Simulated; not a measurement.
Born–Oppenheimer molecular dynamics of CH₅FSZn (9 atoms, charge 0, multiplicity 1). It starts at the highest image of a converged band. Of that band: A vibrational analysis at the climbing image gives one clearly imaginary mode, 276i cm⁻¹, and a faint second one (15i cm⁻¹) that may be numerical noise or a soft torsion: probably a first-order saddle point.

These are results of RKS revPBE-D4/def2-SVP, not measurements.

```yaml
ensemble: NVE (velocity Verlet)
time_step: 0.5 fs
steps_asked: 200
starting_velocities_drawn_for: 300 K
seed: 10825
```

First frame:

```xyz
9
Properties=species:S:1:pos:R:3
Zn 0.296 -0.135 0.024
F 1.353 -1.352 1.111
C -0.311 0.287 -1.785
H 0.923 -0.529 2.066
S 0.065 0.695 2.422
H 0.492 0.804 -2.351
H -0.579 -0.638 -2.335
H -1.198 0.951 -1.757
H -1.040 -0.082 2.604
```

Question: How far do the bonds stretch over the last three quarters of this one trajectory? (Pairs bonded in most of those frames.)

Answer: 
| bond | mean (Å) | spread (Å) | shortest | longest |
| --- | --- | --- | --- | --- |
| Zn1–F2 | 1.847 | 0.037 | 1.79 | 1.90 |
| Zn1–C3 | 1.955 | 0.017 | 1.93 | 1.98 |
| Zn1–S5 | 2.786 | 0.109 | 2.61 | 2.95 |
| C3–H6 | 1.111 | 0.017 | 1.08 | 1.14 |
| C3–H7 | 1.112 | 0.022 | 1.08 | 1.14 |
| C3–H8 | 1.110 | 0.018 | 1.08 | 1.14 |
| H4–S5 | 1.400 | 0.034 | 1.34 | 1.46 |
| S5–H9 | 1.366 | 0.031 | 1.32 | 1.41 |

Mean temperature of the second half: 207 K. The conserved energy stayed within 0.13 meV per atom of its start (net change 0.065 meV per atom), so the integration is sound. A run of 0.1 ps of so small a system gives no equilibrium averages. The orbitals stay closed-shell, which can raise the energy where a bond breaks towards radicals; this wasn't checked here.

The run took 3.2 min on 2 threads of Intel(R) Xeon(R) 6975P-C (Granite Rapids), with other jobs on the host, peak memory 0.16 GiB.
